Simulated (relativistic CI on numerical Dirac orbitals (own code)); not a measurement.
## Energy levels of Pa⁶⁴⁺

Computed by Dirac-Coulomb-Breit CI, orbitals from a KLI potential per configuration, QED by a radiative potential, unscaled Slater integrals (own radial code, finite nucleus).

Configuration list (outside the closed core [Ne]): 3s²3p⁶3d⁹, 3s²3p⁵3d¹⁰, 3s3p⁶3d¹⁰, 3s²3p⁶3d⁸4s, 3s²3p⁶3d⁸4p, 3s²3p⁴3d¹⁰4s, 3s²3p⁶3d⁸4d, 3s²3p⁵3d⁹4s, 3s²3p⁴3d¹⁰4p, 3s²3p⁶3d⁸4f, 3s²3p⁴3d¹⁰4d, 3s²3p⁵3d⁹4p, 3s3p⁵3d¹⁰4s, 3s²3p⁶3d⁷4s², 3s3p⁵3d¹⁰4p, 3s²3p⁵3d⁹4d, 3s²3p⁶3d⁷4s4p, 3s3p⁶3d⁹4s, 3s²3p⁵3d⁹4f, 3s3p⁵3d¹⁰4d, 3s²3p⁶3d⁸5s, 3s²3p⁶3d⁷4s4d, 3s²3p⁶3d⁷4p², 3p⁶3d¹⁰4s, 3s²3p⁶3d⁸5p, 3s²3p⁵3d⁸4s², 3s3p⁶3d⁹4p, 3s²3p⁶3d⁷4p4d, 3s²3p⁶3d⁸5d, 3p⁶3d¹⁰4p, 3s²3p⁵3d⁸4s4p, 3s²3p⁶3d⁸5f, 3s²3p⁶3d⁸5g, 3s²3p⁶3d⁷4d², 3s3p⁶3d⁹4d, 3p⁶3d¹⁰4d. Levels of other configurations are missing.

The lowest level is 3s²3p⁶3d⁹ ²D5/2, with 100 % of that term; Hund's rules for 3s²3p⁶3d⁹ give ²D with J = 5/2, in agreement.

| No. | Configuration | Term | J | E (eV) | % | Next component (%) | jj configuration (%) |
| --- | --- | --- | --- | --- | --- | --- | --- |
| 1 | 3s²3p⁶3d⁹ | ²D | 5/2 | 0.00 | 100 |  | 3d5/2^5 (100) |
| 2 | 3s²3p⁶3d⁹ | ²D | 3/2 | 180.14 | 100 |  | 3d3/2^3 3d5/2^6 (100) |
| 3 | 3s²3p⁵3d¹⁰ | ²P° | 3/2 | 689.99 | 100 |  | 3p3/2^3 (100) |
| 4 | 3s²3p⁵3d¹⁰ | ²P° | 1/2 | 1569.65 | 100 |  | 3p1/2 3p3/2^4 (100) |
| 5 | 3s3p⁶3d¹⁰ | ²S | 1/2 | 1907.23 | 100 |  | 3s (100) |
| 6 | 3s²3p⁶3d⁸4s | ⁴F | 9/2 | 2681.23 | 84 | 16 ²G | 3d5/2^4 4s (100) |
| 7 | 3s²3p⁶3d⁸4s | ²F | 7/2 | 2685.36 | 61 | 22 ⁴F | 3d5/2^4 4s (100) |
| 8 | 3s²3p⁶3d⁸4s | ²D | 5/2 | 2694.24 | 48 | 44 ⁴P | 3d5/2^4 4s (100) |
| 9 | 3s²3p⁶3d⁸4s | ²D | 3/2 | 2696.37 | 49 | 35 ²P | 3d5/2^4 4s (100) |
| 10 | 3s²3p⁶3d⁸4s | ²S | 1/2 | 2722.43 | 54 | 31 ⁴P | 3d5/2^4 4s (99) |
| 11 | 3s²3p⁶3d⁸4p | ⁴D° | 7/2 | 2821.04 | 46 | 25 ²F° | 3d5/2^4 4p1/2 (100) |
| 12 | 3s²3p⁶3d⁸4p | ²G° | 9/2 | 2822.92 | 41 | 26 ⁴G° | 3d5/2^4 4p1/2 (100) |
| 13 | 3s²3p⁶3d⁸4p | ²P° | 3/2 | 2833.49 | 30 | 30 ²D° | 3d5/2^4 4p1/2 (100) |
| 14 | 3s²3p⁶3d⁸4p | ²F° | 5/2 | 2834.49 | 39 | 30 ²D° | 3d5/2^4 4p1/2 (100) |
| 15 | 3s²3p⁶3d⁸4s | ⁴F | 7/2 | 2860.71 | 75 | 24 ²F | 3d3/2^3 3d5/2^5 4s (100) |
| 16 | 3s²3p⁶3d⁸4p | ²P° | 1/2 | 2861.35 | 65 | 25 ⁴D° | 3d5/2^4 4p1/2 (99) |
| 17 | 3s²3p⁶3d⁸4s | ⁴F | 5/2 | 2861.90 | 63 | 36 ²F | 3d3/2^3 3d5/2^5 4s (100) |
| 18 | 3s²3p⁶3d⁸4s | ⁴P | 5/2 | 2873.52 | 49 | 23 ²F | 3d3/2^3 3d5/2^5 4s (100) |
| 19 | 3s²3p⁶3d⁸4s | ⁴P | 3/2 | 2874.66 | 29 | 26 ⁴F | 3d3/2^3 3d5/2^5 4s (100) |
| 20 | 3s²3p⁶3d⁸4s | ²G | 9/2 | 2879.42 | 84 | 16 ⁴F | 3d3/2^3 3d5/2^5 4s (100) |
| 21 | 3s²3p⁶3d⁸4s | ²G | 7/2 | 2880.51 | 83 | 14 ²F | 3d3/2^3 3d5/2^5 4s (100) |
| 22 | 3s²3p⁶3d⁸4s | ⁴P | 3/2 | 2880.87 | 63 | 34 ²P | 3d3/2^3 3d5/2^5 4s (100) |
| 23 | 3s²3p⁶3d⁸4s | ²P | 1/2 | 2883.59 | 67 | 33 ⁴P | 3d3/2^3 3d5/2^5 4s (100) |
| 24 | 3s²3p⁶3d⁸4p | ⁴G° | 7/2 | 3000.40 | 55 | 19 ²G° | 3d3/2^3 3d5/2^5 4p1/2 (100) |
| 25 | 3s²3p⁶3d⁸4p | ⁴F° | 5/2 | 3001.51 | 39 | 28 ⁴D° | 3d3/2^3 3d5/2^5 4p1/2 (100) |
| 26 | 3s²3p⁶3d⁸4p | ²D° | 3/2 | 3012.82 | 25 | 23 ⁴D° | 3d3/2^3 3d5/2^5 4p1/2 (100) |
| 27 | 3s²3p⁶3d⁸4p | ²D° | 5/2 | 3014.80 | 28 | 25 ²F° | 3d3/2^3 3d5/2^5 4p1/2 (100) |
| 28 | 3s²3p⁶3d⁸4p | ²H° | 9/2 | 3018.43 | 63 | 28 ²G° | 3d3/2^3 3d5/2^5 4p1/2 (100) |
| 29 | 3s²3p⁶3d⁸4p | ⁴P° | 1/2 | 3018.68 | 52 | 28 ⁴D° | 3d3/2^3 3d5/2^5 4p1/2 (100) |
| 30 | 3s²3p⁶3d⁸4p | ²F° | 7/2 | 3021.72 | 54 | 33 ²G° | 3d3/2^3 3d5/2^5 4p1/2 (100) |
| 31 | 3s²3p⁶3d⁸4p | ⁴D° | 3/2 | 3023.57 | 43 | 31 ²P° | 3d3/2^3 3d5/2^5 4p1/2 (100) |
| 32 | 3s²3p⁶3d⁸4s | ⁴F | 3/2 | 3047.92 | 63 | 31 ²D | 3d3/2^2 3d5/2^6 4s (100) |
| 33 | 3s²3p⁶3d⁸4s | ²F | 5/2 | 3049.64 | 37 | 30 ²D | 3d3/2^2 3d5/2^6 4s (100) |
| 34 | 3s²3p⁶3d⁸4s | ²S | 1/2 | 3081.13 | 45 | 36 ⁴P | 3d3/2^2 3d5/2^6 4s (100) |
| 35 | 3s²3p⁶3d⁸4p | ⁴G° | 11/2 | 3136.19 | 84 | 16 ²H° | 3d5/2^4 4p3/2 (100) |
| 36 | 3s²3p⁶3d⁸4p | ⁴F° | 9/2 | 3140.40 | 58 | 38 ²G° | 3d5/2^4 4p3/2 (99) |
| 37 | 3s²3p⁶3d⁸4p | ²D° | 5/2 | 3140.76 | 59 | 21 ²F° | 3d5/2^4 4p3/2 (99) |
| 38 | 3s²3p⁶3d⁸4p | ²F° | 7/2 | 3140.79 | 54 | 32 ⁴D° | 3d5/2^4 4p3/2 (99) |
| 39 | 3s²3p⁶3d⁸4p | ²D° | 5/2 | 3149.26 | 56 | 25 ⁴P° | 3d5/2^4 4p3/2 (99) |
| 40 | 3s²3p⁶3d⁸4p | ²F° | 7/2 | 3153.11 | 47 | 42 ⁴D° | 3d5/2^4 4p3/2 (100) |
| 41 | 3s²3p⁶3d⁸4p | ²P° | 1/2 | 3153.62 | 60 | 25 ²S° | 3d5/2^4 4p3/2 (99) |
| 42 | 3s²3p⁶3d⁸4p | ²P° | 3/2 | 3154.78 | 52 | 27 ²D° | 3d5/2^4 4p3/2 (99) |
| 43 | 3s²3p⁶3d⁸4p | ²P° | 3/2 | 3179.78 | 54 | 15 ²D° | 3d5/2^4 4p3/2 (99) |
| 44 | 3s²3p⁶3d⁸4p | ⁴G° | 5/2 | 3187.24 | 47 | 38 ²F° | 3d3/2^2 3d5/2^6 4p1/2 (100) |
| 45 | 3s²3p⁶3d⁸4p | ²D° | 3/2 | 3193.62 | 41 | 30 ⁴F° | 3d3/2^2 3d5/2^6 4p1/2 (100) |
| 46 | 3s²3p⁶3d⁸4p | ²P° | 1/2 | 3221.95 | 56 | 32 ⁴D° | 3d3/2^2 3d5/2^6 4p1/2 (99) |
| 47 | 3s²3p⁶3d⁸4p | ⁴G° | 9/2 | 3315.62 | 68 | 24 ²G° | 3d3/2^3 3d5/2^5 4p3/2 (99) |
| 48 | 3s²3p⁶3d⁸4p | ⁴D° | 5/2 | 3316.62 | 45 | 36 ²F° | 3d3/2^3 3d5/2^5 4p3/2 (99) |
| 49 | 3s²3p⁶3d⁸4p | ⁴F° | 7/2 | 3318.00 | 57 | 18 ²G° | 3d3/2^3 3d5/2^5 4p3/2 (99) |
| 50 | 3s²3p⁶3d⁸4p | ⁴D° | 3/2 | 3318.11 | 47 | 43 ²D° | 3d3/2^3 3d5/2^5 4p3/2 (98) |
| 51 | 3s²3p⁶3d⁸4p | ⁴P° | 5/2 | 3327.50 | 45 | 21 ²D° | 3d3/2^3 3d5/2^5 4p3/2 (99) |
| 52 | 3s²3p⁶3d⁸4p | ⁴D° | 7/2 | 3328.88 | 43 | 27 ²G° | 3d3/2^3 3d5/2^5 4p3/2 (99) |
| 53 | 3s²3p⁶3d⁸4d | ⁴P | 5/2 | 3330.42 | 38 | 29 ⁴D | 3d5/2^4 4d3/2 (98) |
| 54 | 3s²3p⁶3d⁸4p | ²P° | 3/2 | 3331.34 | 34 | 33 ²D° | 3d3/2^3 3d5/2^5 4p3/2 (99) |
| 55 | 3s²3p⁶3d⁸4p | ²P° | 1/2 | 3332.23 | 38 | 32 ⁴D° | 3d3/2^3 3d5/2^5 4p3/2 (98) |
| 56 | 3s²3p⁶3d⁸4p | ²H° | 11/2 | 3332.39 | 84 | 16 ⁴G° | 3d3/2^3 3d5/2^5 4p3/2 (100) |
| 57 | 3s²3p⁶3d⁸4p | ²F° | 5/2 | 3334.11 | 80 | 14 ²D° | 3d3/2^3 3d5/2^5 4p3/2 (99) |
| 58 | 3s²3p⁶3d⁸4d | ⁴D | 7/2 | 3334.84 | 31 | 30 ⁴F | 3d5/2^4 4d3/2 (98) |
| 59 | 3s²3p⁶3d⁸4d | ²H | 11/2 | 3335.87 | 46 | 29 ⁴H | 3d5/2^4 4d3/2 (100) |
| 60 | 3s²3p⁶3d⁸4p | ²G° | 7/2 | 3336.76 | 41 | 35 ²F° | 3d3/2^3 3d5/2^5 4p3/2 (89) |
| 61 | 3s²3p⁶3d⁸4p | ⁴D° | 5/2 | 3337.74 | 54 | 33 ²D° | 3d3/2^3 3d5/2^5 4p3/2 (96) |
| 62 | 3s²3p⁶3d⁸4p | ²P° | 1/2 | 3337.87 | 45 | 26 ⁴P° | 3d3/2^3 3d5/2^5 4p3/2 (99) |
| 63 | 3s²3p⁶3d⁸4p | ²G° | 9/2 | 3338.56 | 50 | 30 3s²3p⁵3d⁹4s ⁴F° | 3d3/2^3 3d5/2^5 4p3/2 (70) |
| 64 | 3s²3p⁶3d⁸4d | ⁴G | 9/2 | 3339.06 | 32 | 31 ²G | 3d5/2^4 4d3/2 (99) |
| 65 | 3s²3p⁶3d⁸4p | ⁴S° | 3/2 | 3341.15 | 39 | 33 ²D° | 3d3/2^3 3d5/2^5 4p3/2 (99) |
| 66 | 3s²3p⁶3d⁸4d | ²D | 3/2 | 3344.70 | 47 | 23 ⁴D | 3d5/2^4 4d3/2 (98) |
| 67 | 3s²3p⁶3d⁸4d | ²F | 5/2 | 3346.13 | 40 | 20 ²D | 3d5/2^4 4d3/2 (98) |
| 68 | 3s²3p⁵3d⁹4s | ⁴F° | 9/2 | 3347.64 | 68 | 19 3s²3p⁶3d⁸4p ²G° | 3p3/2^3 3d5/2^5 4s (68) |
| 69 | 3s²3p⁶3d⁸4d | ²G | 7/2 | 3351.07 | 42 | 27 ²F | 3d5/2^4 4d3/2 (99) |
| 70 | 3s²3p⁶3d⁸4d | ²P | 1/2 | 3352.44 | 35 | 35 ⁴P | 3d5/2^4 4d3/2 (99) |

Energies count from the lowest computed level; ° marks odd parity. Filled j subshells are mostly left out of the jj labels.

The mean weight of the leading LS term, summed over parents, in these 70 levels is 55 %, and that of the leading jj configuration (from the same eigenvectors) 98 %, so jj coupling describes them better and the LS labels are nominal.

At this charge energies of transitions that change n are usually good to better than 1 %, and those within a shell (Δn = 0) to a few per cent.

LS names give the leading component of a level, which can be under half, so a name can repeat, a term be missing and a line seem to break the LS rules.

The calculation behind this took 3 s of wall time on one thread (processor not recorded).
